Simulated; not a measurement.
Values are calculated unless marked as measured or tabulated.
Fr+, 86 electrons, occupied as [Hg] 6p5 7f1 (not the ground configuration). Code: a radial shooting solver on a logarithmic mesh with Libxc functionals. Model: scalar-relativistic Kohn-Sham, PBE, spin-polarised, spherical densities, finite nucleus; open shells are filled with parallel spins first (spin-orbit coupling, left out, can overturn this in heavy ions); Fermi nuclear charge, rms radius 5.6951 fm. Some entries of the table are withheld. Estimate them.

orbital  occ.  eigenvalue (eV)  <r^2> (bohr^2)  <r> (bohr)
1s up       1        -101322.9       0.0003057     0.01480
1s down     1        -101322.9       0.0003057     0.01480
2s up       1        -18549.47        0.004600     0.06222
2s down     1        -18549.45        0.004600     0.06222
2p up       3        -15690.09        0.004005     0.05719
2p down     3        -15690.07        0.004005     0.05719
3s up       1        -4586.402         0.02949      0.1605
3s down     1        -4586.384         0.02949      0.1605
3p up       3        -3780.063         0.03102      0.1635
3p down     3        -3780.042         0.03102      0.1635
3d up       5        -3017.921         0.02575      0.1484
3d down     5        -3017.902         0.02575      0.1484
4s up       1        -1120.178          0.1384      0.3502
4s down     1        -1120.148          0.1384      0.3502
4p up       3        -856.1153          0.1597      0.3751
4p down     3        -856.0848          0.1597      0.3751
4d up       5        -569.4106          0.1764      0.3914
4d down     5        -569.3766          0.1764      0.3913
4f up       7        -258.1997          0.1863      0.3971
4f down     7        -258.1620          0.1863      0.3971
5s up       1        -235.4765          0.6288      0.7500
5s down     1        -235.3933          0.6288      0.7500
5p up       3        -157.4835          0.8066      0.8474
5p down     3        -157.4007          0.8061      0.8472
5d up       5         -71.5209           1.218       1.033
5d down     5         -71.3689           1.213       1.031
6s up       1         -41.9168             (1)       1.738
6s down     1         -41.2500             (2)       1.734
6p up       3         -24.9863           5.185       2.149
6p down     2         -24.2397           5.223       2.155
7f up       1          -1.7374           304.2       16.39

Answer. 
(1) 6s up <r^2> (bohr^2): 3.377
(2) 6s down <r^2> (bohr^2): 3.364

The run behind this took 0.47 s of wall time on one thread (processor not recorded).
